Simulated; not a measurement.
Reactions of C2H7B2ClO (`CCB(O)BCl`).

Calculated with an electronic-structure code (gas phase, PBE0-D4/def2-TZVP geometries, no zero-point term in ΔE). CCSD(T)/CBS adds triple-zeta CCSD(T) − MP2 to the extrapolated MP2 energy (def2 sets, frozen cores). This one scheme is used for every species. Functionals use def2-TZVPP. Each species was taken in one conformer, which may not be the lowest.

```json
{"reaction": "`CCB(O)BCl` + `C=C(O)O` → `CCB(O)O` + `C=C(O)BCl`", "CCSD/CBS(def2) (kcal/mol)": "-54.7", "r2SCAN-D4 (kcal/mol)": "-54.0", "B2PLYP (kcal/mol)": "-55.2", "CCSD(T)/CBS(def2) (kcal/mol)": "-54.8"}
{"reaction": "`CCB(O)BCl` + `CB(F)O[SiH3]` → `CB(F)BCl` + `CCB(O)O[SiH3]`", "CCSD/CBS(def2) (kcal/mol)": "2.2", "r2SCAN-D4 (kcal/mol)": "1.8", "B2PLYP (kcal/mol)": "2.1", "CCSD(T)/CBS(def2) (kcal/mol)": "2.5"}
{"reaction": "`CCB(O)BCl` + H₂O → `OBCl` + `CCBO`", "CCSD/CBS(def2) (kcal/mol)": "-39.7", "r2SCAN-D4 (kcal/mol)": "-41.8", "B2PLYP (kcal/mol)": "-42.8", "CCSD(T)/CBS(def2) (kcal/mol)": "-39.2"}
{"reaction": "`CCB(O)BCl` + `OC(F)(F)F` → `FC(F)(F)OBCl` + `CCBO`", "CCSD/CBS(def2) (kcal/mol)": "-34.0", "r2SCAN-D4 (kcal/mol)": "-34.5", "B2PLYP (kcal/mol)": "-35.5", "CCSD(T)/CBS(def2) (kcal/mol)": "-33.6"}
{"reaction": "`CCB(O)BCl` + `O[SiH3]` → `CCB(O)O[SiH3]` + `BCl`", "CCSD/CBS(def2) (kcal/mol)": "-39.6", "r2SCAN-D4 (kcal/mol)": "-39.7", "B2PLYP (kcal/mol)": "-40.2", "CCSD(T)/CBS(def2) (kcal/mol)": "-39.0"}
{"reaction": "`CCB(O)BCl` + `O=CO` → `O=CBCl` + `CCB(O)O`", "CCSD/CBS(def2) (kcal/mol)": "-28.5", "r2SCAN-D4 (kcal/mol)": "-25.8", "B2PLYP (kcal/mol)": "-27.6", "CCSD(T)/CBS(def2) (kcal/mol)": "-27.8"}
{"reaction": "`CCB(O)BCl` + `O[SiH2][SiH3]` → `[SiH3][SiH2]OBCl` + `CCBO`", "CCSD/CBS(def2) (kcal/mol)": "-40.0", "r2SCAN-D4 (kcal/mol)": "-40.6", "B2PLYP (kcal/mol)": "-41.6", "CCSD(T)/CBS(def2) (kcal/mol)": "-39.7"}
{"reaction": "`CCB(O)BCl` + H₂O → `CCB(O)O` + `BCl`", "CCSD/CBS(def2) (kcal/mol)": "-38.3", "r2SCAN-D4 (kcal/mol)": "-39.7", "B2PLYP (kcal/mol)": "-40.4", "CCSD(T)/CBS(def2) (kcal/mol)": "-37.5"}
{"reaction": "`CCB(O)BCl` + CH₃OH → `CCB(O)OC` + `BCl`", "CCSD/CBS(def2) (kcal/mol)": "-39.1", "r2SCAN-D4 (kcal/mol)": "-39.7", "B2PLYP (kcal/mol)": "-40.2", "CCSD(T)/CBS(def2) (kcal/mol)": "-38.7"}
{"reaction": "`CCB(O)BCl` + H₂S → `CCB(O)S` + `BCl`", "CCSD/CBS(def2) (kcal/mol)": "-23.1", "r2SCAN-D4 (kcal/mol)": "-24.7", "B2PLYP (kcal/mol)": "-24.2", "CCSD(T)/CBS(def2) (kcal/mol)": "-23.2"}
```

Largest T1 diagnostic: 0.016, for `O=CO`.

Wall-clock times of runs on species here (3 to 15 atoms): PBE0-D4/def2-TZVPP single point (22 runs), 0.2 to 22 s each on 2 to 4 threads, plus one NVIDIA H100 GPU for 2 of the runs; r2SCAN-D4/def2-TZVPP single point (22 runs), 0.45 to 30 s each on 2 to 4 threads, plus one NVIDIA H100 GPU for 2 of the runs; CCSD(T)/def2-TZVPP single point (22 runs), 0.3 s to 3.5 min each on 2 to 4 threads, plus one NVIDIA H100 GPU for 4 of the runs; PBE0-D4/def2-TZVP vibrational analysis (18 runs), 0.8 s to 4.5 min each on 2 to 4 threads. They ran on various AMD EPYC, Arm Neoverse and Intel Xeon processors (where recorded). Some hosts and some GPUs were shared, so the times are rough. The program was a development build.
